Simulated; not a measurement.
`NC1=C[SiH2]O1`, charge 0, multiplicity 1.

Question: Give a relaxed structure at PBE0-D4/def2-TZVP. (Estimate.)

Answer: the program gave:
Z-matrix (Å, degrees):
```
Si
O 1 1.727
C 1 2.145 2 39.7
C 1 1.806 2 78.9 3 -0.2
H 1 1.486 2 111.0 3 119.6
H 1 1.486 2 111.0 3 -119.9
N 3 1.352 1 168.5 2 10.5
H 4 1.076 1 147.2 2 179.3
H 7 1.004 3 117.8 1 -174.5
H 7 1.006 3 116.4 1 -28.4
```
This is one stationary point; other conformers may exist.

Wall times of runs on this molecule (10 atoms): PBE0-D4/def2-TZVP relaxation, 22 s; PBE0-D4/def2-TZVP vibrational analysis, 2.3 min. They ran on 4 threads of virtual AMD Turin. The hosts were shared, and the program was a development build.
